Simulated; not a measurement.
Reactions of CH7BGeO (`B[O][GeH2][CH3]`).

Calculated with an electronic-structure code (gas phase, PBE0-D4/def2-TZVP geometries, no zero-point term in ΔE). CBS: MP2 limit from def2 TZ/QZ plus the TZ coupled-cluster correction, frozen cores. This one scheme is used for every species, atoms too. Open shells (•) are unrestricted, without spin–orbit coupling. Spin–orbit coupling would lower the free atoms: a little for B, C, O; clearly for Ge. Bonds to Br, Ge are less sure, by a few kJ/mol each and by 10 to 20 or more in all where they break to atoms, as the def2 sets lack core-valence functions. Scalar relativity is left out up to krypton. Each species was taken in one conformer, which may not be the lowest.

Question: Order these by ΔE at CCSD(T)/CBS, lowest first. (Estimate.)
A. `B[O][GeH2][CH3]` + CH₃SH → `C[S][GeH2][CH3]` + `BO`
B. `B[O][GeH2][CH3]` + HBr → `[CH3][GeH2][Br]` + `BO`
C. `B[O][GeH2][CH3]` + `N=CO` → `[CH3][GeH2]/[N]=C\O` + `BO`
D. `B[O][GeH2][CH3]` → `[CH3][GeH]` + `BO`
E. `B[O][GeH2][CH3]` + H–F → `B[O][GeH2][F]` + CH₄
F. `B[O][GeH2][CH3]` → B• + C• + Ge• + 7 H• + O•
G. `B[O][GeH2][CH3]` → `[CH3][GeH2]`• + `B[O]`•
H. `B[O][GeH2][CH3]` → `B[O][GeH3]` + `[CH2]` (triplet)

Answer: E (-73.9 kJ/mol), B (-58.0 kJ/mol), A (-18.8 kJ/mol), C (+30.7 kJ/mol), D (+194.8 kJ/mol), G (+399.8 kJ/mol), H (+475.5 kJ/mol), F (+3884.7 kJ/mol).

Largest T1 diagnostic: 0.040, for `B[O]`•, so its coupled-cluster energy is less sure.

Wall times of runs on species here (2 to 12 atoms): PBE0-D4/def2-TZVP relaxation (16 runs), 0.76 to 57 s each; PBE0-D4/def2-TZVP vibrational analysis (14 runs), 1.2 s to 2 min each. They ran on 2 to 4 threads of various AMD EPYC, Arm Neoverse and Intel Xeon processors (where recorded). Some hosts were shared with other jobs. The program was a development build.
